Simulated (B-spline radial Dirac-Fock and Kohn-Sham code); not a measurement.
**The free moscovium atom: differential elastic cross section for electrons at 5.56 keV**

The computed values come from a radial finite-basis atomic code: relativistic (Dirac) partial waves in the static field of the Dirac-Fock atom with Furness-McCarthy exchange, without polarisation or absorption potentials.

Input of the calculation (task.json; shells as n, l, electrons):

```json
{"items": [{
  "Z": 115,
  "q": 0,
  "cfg": [[1, 0, 2], [2, 0, 2], [2, 1, 6], [3, 0, 2], [3, 1, 6], [3, 2, 10], [4, 0, 2], [4, 1, 6], [4, 2, 10], [4, 3, 14], [5, 0, 2], [5, 1, 6], [5, 2, 10], [5, 3, 14], [6, 0, 2], [6, 1, 6], [6, 2, 10], [7, 0, 2], [7, 1, 3]],
  "A": 290,
  "rrms": 6.1036,
  "do": "elastic",
  "energies": [[5560.0, 0]],
  "theta": [0, 0.5, 1, 2, 4, 8, 12, 16, 24, 32, 45, 60, 75, 90, 105, 120, 135, 150, 165, 180]
}]}
```

Command: `python xray2_run.py task.json out`

```tsv
θ (°)	dσ/dΩ (a₀²/sr)	Sherman function
0	436	0.000
0.5	416	0.000
1	364	0.000
2	232	0.000
4	78.3	0.000
8	12.7	0.000
12	3.94	0.005
16	1.77	0.012
24	0.583	-0.005
32	0.268	-0.060
45	0.117	0.018
60	0.0524	0.227
75	0.0250	-0.211
90	0.0309	-0.305
105	0.0366	0.089
120	0.0185	0.507
135	0.00580	-0.123
150	0.0441	-0.312
165	0.120	-0.115
180	0.160	0.000
```

The total elastic cross section is 5.98 a₀², the first transport cross section 0.536 a₀² and the second, weighted with (3/2) sin²θ, 0.666 a₀². The mean deflection is ⟨1 − cos θ⟩ = 0.0896, and 3.5 % of the collisions scatter beyond 90°.

On this grid of angles the cross section has minima near 75°, 135°.
